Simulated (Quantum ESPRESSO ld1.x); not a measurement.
Ac IV, configuration [Hg] 6p5 5f1 (not the ground configuration).

Calculated with ld1.x of Quantum ESPRESSO 7.5: Dirac Kohn-Sham, Wu-Cohen GGA, spin-unpolarised, spherical densities, point nucleus; open shells are shared between the two j in proportion to 2j + 1.

Energy parts (hartree):
total: -25782.50
kinetic: 31097.55
electron-nucleus: -66053.04
Hartree: 9621.47
exchange-correlation: -448.49

Orbitals (lengths in bohr, moments of r in powers of bohr; r(90%) holds 90 % of the orbital's charge):
orbital,occ.,eigenvalue (hartree),<r^2>,<1/r>,<r>,r(90%)
1s1/2,2,-3928.66,0.0002868,116.0,0.01432,0.0264
2s1/2,2,-725.075,0.004251,29.11,0.05941,0.0938
2p1/2,2,-698.357,0.002950,29.01,0.04832,0.0815
2p3/2,4,-578.858,0.004120,21.93,0.05815,0.0945
3s1/2,2,-181.323,0.02749,10.62,0.1546,0.228
3p1/2,2,-169.213,0.02479,10.52,0.1455,0.220
3p3/2,4,-141.926,0.03097,8.649,0.1632,0.244
3d3/2,4,-122.548,0.02335,8.552,0.1410,0.219
3d5/2,6,-116.922,0.02500,8.163,0.1463,0.226
4s1/2,2,-45.6036,0.1287,4.541,0.3375,0.484
4p1/2,2,-40.2099,0.1290,4.428,0.3365,0.488
4p3/2,4,-33.2188,0.1576,3.784,0.3724,0.538
4d3/2,4,-24.5697,0.1587,3.600,0.3710,0.551
4d5/2,6,-23.2745,0.1680,3.464,0.3820,0.566
4f5/2,6,-11.9391,0.1666,3.180,0.3761,0.587
4f7/2,8,-11.6129,0.1714,3.129,0.3817,0.595
5s1/2,2,-10.3647,0.5712,1.983,0.7147,1.01
5p1/2,2,-8.33629,0.6286,1.869,0.7480,1.07
5p3/2,4,-6.76691,0.7709,1.633,0.8286,1.18
5d3/2,4,-3.81960,1.019,1.400,0.9465,1.38
5d5/2,6,-3.59340,1.085,1.350,0.9764,1.43
5f5/2,0.428571,-0.75358,3.597,0.7729,1.717,2.78
5f7/2,0.571429,-0.73541,3.765,0.7546,1.757,2.85
6s1/2,2,-2.25674,2.845,0.8270,1.597,2.27
6p1/2,1.66667,-1.69127,3.568,0.7312,1.786,2.55
6p3/2,3.33333,-1.43559,4.440,0.6436,1.993,2.85
6d3/2,0,-0.77665,8.228,0.4681,2.701,3.95
6d5/2,0,-0.75223,8.711,0.4540,2.780,4.06
6f5/2,0,-0.31361,32.90,0.2466,5.391,7.85
6f7/2,0,-0.31117,33.51,0.2453,5.439,7.92
7s1/2,0,-0.74360,13.61,0.3662,3.502,4.92
7p1/2,0,-0.59248,17.85,0.3187,4.011,5.63
7p3/2,0,-0.53838,21.07,0.2917,4.359,6.10

The highest occupied level is 5f7/2 at -20.011 eV. The configuration is held as typed, so some empty levels lie below it. The density falls to 0.001 e/bohr^3 at r = 3.73 bohr. Summed over all electrons, <r^2> = 51.86 bohr^2, which gives a Langevin (diamagnetic) susceptibility term of -41.1 x 10^-6 cm^3/mol.

Time and hardware: the run behind this took 2.8 s on one thread (processor not recorded).
